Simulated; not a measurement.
Species: neutral uranium. Configuration: [Rn] 5f3 6d1 7s2 (the NIST ground configuration).

Calculated with a radial shooting solver on a logarithmic mesh with Libxc functionals: Dirac Kohn-Sham, PBE, spin-unpolarised, spherical densities, point nucleus; open shells are shared between the two j in proportion to 2j + 1.

Energy parts (eV):
| part | energy |
|---|---|
| total | -764173.88 |
| kinetic | 937914.27 |
| electron-nucleus | -1974053.37 |
| Hartree | 284990.38 |
| exchange-correlation | -13025.17 |

Orbitals (lengths in bohr, moments of r in powers of bohr; <r^-3> diverges for s and p1/2; r(max) is where P^2 peaks; r(90%) holds 90 % of the orbital's charge):
| orbital | occ. | eigenvalue (eV) | r(max) | <r^4> | r(90%) | <r^-3> |
|---|---|---|---|---|---|---|
| 1s1/2 | 2 | -115835.3 | 0.008110 | 1.953e-07 | 0.0253 | - |
| 2s1/2 | 2 | -21632.09 | 0.04851 | 0.00002653 | 0.0894 | - |
| 2p1/2 | 2 | -20852.93 | 0.03464 | 0.00001520 | 0.0775 | - |
| 2p3/2 | 4 | -17023.08 | 0.04358 | 0.00002872 | 0.0910 | 35330 |
| 3s1/2 | 2 | -5460.102 | 0.1369 | 0.0009441 | 0.217 | - |
| 3p1/2 | 2 | -5107.328 | 0.1268 | 0.0008018 | 0.209 | - |
| 3p3/2 | 4 | -4224.842 | 0.1446 | 0.001275 | 0.235 | 8762 |
| 3d3/2 | 4 | -3668.829 | 0.1112 | 0.0008072 | 0.210 | 1559 |
| 3d5/2 | 6 | -3489.911 | 0.1159 | 0.0009218 | 0.217 | 1200 |
| 4s1/2 | 2 | -1391.112 | 0.3049 | 0.01918 | 0.458 | - |
| 4p1/2 | 2 | -1232.423 | 0.3009 | 0.01957 | 0.462 | - |
| 4p3/2 | 4 | -1002.373 | 0.3354 | 0.02984 | 0.513 | 2310 |
| 4d3/2 | 4 | -750.4187 | 0.3232 | 0.03137 | 0.521 | 385.4 |
| 4d5/2 | 6 | -708.1395 | 0.3331 | 0.03525 | 0.536 | 288.7 |
| 4f5/2 | 6 | -377.1177 | 0.2835 | 0.03777 | 0.546 | 71.15 |
| 4f7/2 | 8 | -366.1052 | 0.2878 | 0.03998 | 0.554 | 66.59 |
| 5s1/2 | 2 | -308.8086 | 0.6342 | 0.3484 | 0.943 | - |
| 5p1/2 | 2 | -247.3460 | 0.6529 | 0.4201 | 0.989 | - |
| 5p3/2 | 4 | -192.9905 | 0.7247 | 0.6467 | 1.10 | 543.7 |
| 5d3/2 | 4 | -103.2849 | 0.7839 | 1.109 | 1.26 | 74.76 |
| 5d5/2 | 6 | -95.2295 | 0.8075 | 1.263 | 1.31 | 55.21 |
| 6s1/2 | 2 | -47.6027 | 1.352 | 8.471 | 2.09 | - |
| 6p1/2 | 2 | -29.8996 | 1.477 | 14.02 | 2.38 | - |
| 6p3/2 | 4 | -21.0368 | 1.671 | 24.73 | 2.74 | 84.63 |
| 7s1/2 | 2 | -4.2424 | 3.489 | 544.4 | 5.96 | - |
| 5f5/2 | 1.28571 | -3.6975 | 1.053 | 19.80 | 2.43 | 5.708 |
| 5f7/2 | 1.71429 | -2.8685 | 1.074 | 25.03 | 2.54 | 5.147 |
| 6d3/2 | 0.4 | -2.6353 | 2.342 | 286.1 | 5.01 | 4.803 |
| 6d5/2 | 0.6 | -2.1446 | 2.474 | 389.7 | 5.41 | 3.233 |

The highest occupied level is 6d5/2 at -2.145 eV. For comparison, the ionisation energy in NIST's Atomic Spectra Database is 6.194 eV (measured). In exact Kohn-Sham theory the highest level is minus the ionisation energy, but local and semilocal functionals leave it too shallow, through self-interaction and a potential that decays too fast; potentials with the right tail come closer. Summed over all electrons, <r^2> = 105.1 bohr^2, which gives a Langevin (diamagnetic) susceptibility term of -83.3 x 10^-6 cm^3/mol.

Beside tabulated values, note that spin-unpolarised runs miss the spin-polarisation part of the exchange energy of open shells.

Timing: the run behind this took 0.22 s of wall time on one thread (processor not recorded).
